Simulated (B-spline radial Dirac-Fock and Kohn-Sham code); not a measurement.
## Subshell photoionisation cross sections of Ac⁺ against photon energy

System: actinium as Ac⁺, [Rn] 7s2.

Level of theory: the independent-particle Dirac-Slater model, thresholds from Dirac-Fock; a B-spline atomic structure program. Values are in kb per electron; a dash marks an energy below the computed threshold. Values for outer subshells far above threshold carry numerical ripple of a few per cent.

| hν (eV) | 1s | 2p3/2 | 3d3/2 | 4d5/2 | 5d3/2 |
| --- | --- | --- | --- | --- | --- |
| 300 | – | – | – | – | 19.2 |
| 324 | – | – | – | – | 19.2 |
| 400 | – | – | – | – | 20.1 |
| 1253.6 | – | – | – | 46.3 | 8.83 |
| 4000 | – | – | 33.8 | 5.19 | 0.985 |
| 47500 | – | 0.268 | 0.0100 | 0.00197 | 0.000503 |
| 54600 | – | 0.174 | 0.00596 | 0.00117 | 0.000304 |
| 59318.2 | – | 0.135 | 0.00437 | 0.000853 | 0.000225 |
| 80000 | – | 0.0527 | 0.00142 | 0.000273 | 7.49e-05 |
| 114000 | 0.647 | 0.0171 | 0.000377 | 7.05e-05 | 2.03e-05 |
| 118000 | 0.594 | 0.0153 | 0.000332 | 6.18e-05 | 1.79e-05 |
| 200000 | 0.155 | 0.00289 | 4.75e-05 | 8.54e-06 | 2.61e-06 |

At 200000 eV the multipoles beyond E1 give 26.7 % of 1s, 53.4 % of 2p3/2, 72.5 % of 3d3/2, 73.5 % of 4d5/2, 72.1 % of 5d3/2.
